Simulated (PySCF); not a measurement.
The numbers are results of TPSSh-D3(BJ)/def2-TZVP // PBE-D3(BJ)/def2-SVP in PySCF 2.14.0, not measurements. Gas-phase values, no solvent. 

Reference species: [W(Cl)5(CH3)] (neutral, multiplicity 1).

coordination number: 6
LUMO: -5.29 eV
HOMO–LUMO gap: 2.43 eV

Changed species: [W(Cl)6] (0 of 6 Cl replaced by CH3; the reference has 1 of 6 Cl replaced by CH3).

Task: Predict the effect on the coordination number, LUMO and HOMO–LUMO gap.

Result: the coordination number stays essentially unchanged; the LUMO falls by 0.34 eV, to -5.63 eV; the HOMO–LUMO gap goes up by 0.46 eV, to 2.89 eV.
